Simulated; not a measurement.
All-electron atom: Po LXI in [Ar] 3d6 (the NIST ground configuration). All-electron calculation, scalar-relativistic Kohn-Sham, PBE, spin-polarised, spherical densities, finite nucleus; open shells are filled with parallel spins first (spin-orbit coupling, left out, can overturn this in heavy ions); Fermi nuclear charge, rms radius 5.5628 fm. Program: a radial shooting solver on a logarithmic mesh with Libxc functionals.

Radial electron density D(r) = 4 pi r^2 rho(r):

r (bohr),D(r) (e/bohr),spin D(r)
0.001572,25.71,-0.00102
0.001759,29.74,-0.00118
0.001952,33.92,-0.00134
0.002183,38.93,-0.00152
0.002422,44.05,-0.00171
0.002709,50.07,-0.00193
0.003006,56.10,-0.00215
0.003362,63.03,-0.00239
0.003731,69.77,-0.00261
0.004173,77.26,-0.00285
0.00463,84.26,-0.00305
0.005179,91.66,-0.00323
0.005747,98.19,-0.00334
0.006428,104.6,-0.00336
0.007132,109.6,-0.00324
0.007978,113.9,-0.00284
0.008852,116.5,-0.00208
0.009901,117.7,-0.000534
0.01099,117.3,0.00202
0.01229,115.4,0.00684
0.01363,112.5,0.0146
0.01525,108.9,0.0288
0.01692,105.8,0.0512
0.01893,103.5,0.0917
0.021,103.2,0.154
0.02349,105.7,0.263
0.02607,110.8,0.425
0.02916,119.2,0.699
0.03235,128.7,1.09
0.03618,139.3,1.72
0.04015,147.4,2.58
0.04491,152.2,3.89
0.04983,151.5,5.55
0.05574,144.5,7.91
0.06185,133.3,10.7
0.06917,118.7,14.2
0.07676,106.0,17.9
0.08585,96.71,22.0
0.09526,93.92,25.5
0.1066,96.82,28.4
0.1182,102.3,29.7
0.1322,106.6,29.3
0.1467,105.2,27.1
0.1641,95.56,23.1
0.1821,79.78,18.3
0.2037,58.79,13.0
0.226,39.54,8.53
0.2528,22.58,4.82
0.2805,11.74,2.52
0.3138,4.951,1.08
0.3482,1.890,0.423
0.3894,0.5524,0.129
0.4321,0.1448,0.0354
0.4833,0.02708,0.00703
0.5363,0.004491,0.00124

D(r) has 3 maxima, at r = 0.0101, 0.0467, 0.137 bohr, and minima at 0.0202, 0.0953 bohr, inside which lie 1.89, 11.12 electrons.

Cost: the run behind this took 0.13 s of wall time on one thread (processor not recorded).
